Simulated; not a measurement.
Program: an electronic-structure code. Geometries: PBE0-D4/def2-TZVP. ΔE: electronic, gas phase. CBS: MP2 limit from def2 TZ/QZ plus the TZ coupled-cluster correction, frozen cores. Each species was taken in one conformer, which may not be the lowest.

Reaction (redistribution): `[CH3][AlH][Cl]` + `C=CCOB(O)O` → `C=C[CH2][AlH][Cl]` + `COB(O)O`

`[CH3][AlH][Cl]`:

Cartesian coordinates in Å:
```
C -0.274 0.780 0.445
Al 0.407 -0.830 -0.392
Cl -0.702 -1.742 -1.931
H -0.401 0.628 1.522
H -1.232 1.095 0.029
H 0.437 1.605 0.331
H 1.765 -1.536 -0.003
```

`C=CCOB(O)O`:

```xyz
14

C     0.060    0.740    2.717
C    -0.291   -0.001    1.677
C    -0.259    0.474    0.266
O     0.483   -0.443   -0.525
B     0.238   -0.584   -1.857
O     0.985   -1.469   -2.586
O    -0.742    0.141   -2.471
H    -0.012    0.367    3.732
H     0.428    1.754    2.590
H    -0.647   -1.018    1.823
H    -1.278    0.559   -0.128
H     0.203    1.465    0.210
H     1.639   -1.916   -2.044
H    -0.808   -0.070   -3.405
```

`C=C[CH2][AlH][Cl]`:

```xyz
11

C    -0.488    0.196    1.338
C    -0.351   -0.800    0.429
C     0.754   -0.926   -0.525
Al   -0.007    0.823   -1.076
Cl    1.228    2.499   -0.708
H    -1.407    0.315    1.895
H     0.343    0.840    1.610
H    -1.231   -1.412    0.234
H     0.728   -1.812   -1.149
H     1.744   -0.723   -0.116
H    -1.313    1.001   -1.932
```

`COB(O)O`:

```xyz
10

C    -1.533   -0.060   -0.149
O    -0.393   -0.241    0.667
B     0.850    0.004    0.172
O     1.945   -0.176    0.973
O     1.014    0.428   -1.116
H    -1.615    0.976   -0.488
H    -1.498   -0.710   -1.027
H    -2.409   -0.311    0.449
H     1.700   -0.474    1.852
H     1.939    0.562   -1.333
```

```tsv
species	MP2/def2-TZVPP energy (Eh)
`[CH3][AlH][Cl]`	-742.17484
`C=CCOB(O)O`	-368.54780
`C=C[CH2][AlH][Cl]`	-819.39532
`COB(O)O`	-291.32707
```

(1) Work out ΔE.

Largest T1 diagnostic among the species: 0.012.

Results:

(1) ΔE = (-819.39532) + (-291.32707) − (-742.17484) − (-368.54780) = 0.00025 Eh = +0.7 kJ/mol. CCSD(T)/CBS gives +7.2 kJ/mol.

The D4 term adds −6.4 kJ/mol with B3LYP and −3.1 kJ/mol with PBE0; it sums over pairs of atoms, weighted by their polarisabilities, and B3LYP, whose exchange is more repulsive, gets the larger term. In def2-TZVPP, CCSD(T) changes the Hartree–Fock value by −18.2 kJ/mol (the triples alone add −4.0 kJ/mol) and MP2 changes it by −25.0 kJ/mol.

B3LYP here is the variant with VWN-RPA as its local correlation; programs differ in this.

Wall times of runs on species here (7 to 14 atoms): PBE0-D4/def2-TZVPP single point (4 runs), 1.5 to 2.9 s each on 2 to 4 threads, plus one NVIDIA H100 GPU for one of the runs; PBE0-D4/def2-TZVP relaxation (4 runs), 8 to 59 s each on 2 to 4 threads, plus one NVIDIA H100 GPU for one of the runs; CCSD(T)/def2-TZVPP single point (4 runs), 4.5 to 97 s each on 2 to 4 threads, plus one NVIDIA H100 GPU for one of the runs; PBE0-D4/def2-TZVP vibrational analysis (3 runs), 58 s to 2.5 min each on 2 to 4 threads. They ran on various AMD EPYC and Arm Neoverse processors (where recorded). Some hosts and some GPUs were shared, so the times are rough. The program was a development build.
